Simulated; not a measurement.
Sc17+, configuration [He] 2s2 (the NIST ground configuration).

Calculated with a radial shooting solver on a logarithmic mesh with Libxc functionals: scalar-relativistic Kohn-Sham, LDA (Slater exchange, Perdew-Wang correlation), spin-polarised, spherical densities, finite nucleus; Fermi nuclear charge, rms radius 3.5459 fm.

Energy parts (eV):
total: -14164.872
kinetic: 14313.081
electron-nucleus: -29382.170
Hartree: 1313.955
exchange-correlation: -409.739

Orbitals (lengths in bohr, moments of r in powers of bohr; <r^-3> diverges for s and p1/2; r(90%) holds 90 % of the orbital's charge):
orbital,occ.,eigenvalue (eV),<r^-3>,<1/r>,r(90%)
1s,2,-5315.401,-,20.83,0.130
2s,2,-1176.943,-,4.880,0.467
2p,0,-1129.470,306.0,4.795,0.422
3s,0,-490.4575,-,2.085,1.03

The highest occupied level is 2s at -1176.9 eV. The electron density at the nucleus is 7401 e/bohr^3 (large components only). For comparison, the ionisation energy in NIST's Atomic Spectra Database is 1213.1 eV (semi-empirical). In exact Kohn-Sham theory the highest level is minus the ionisation energy, but local and semilocal functionals leave it too shallow, through self-interaction and a potential that decays too fast; potentials with the right tail come closer. Summed over all electrons, <r^2> = 0.2330 bohr^2, which gives a Langevin (diamagnetic) susceptibility term of -0.185 x 10^-6 cm^3/mol.

The calculation behind this took 0.06 s (wall time) on one thread (processor not recorded).
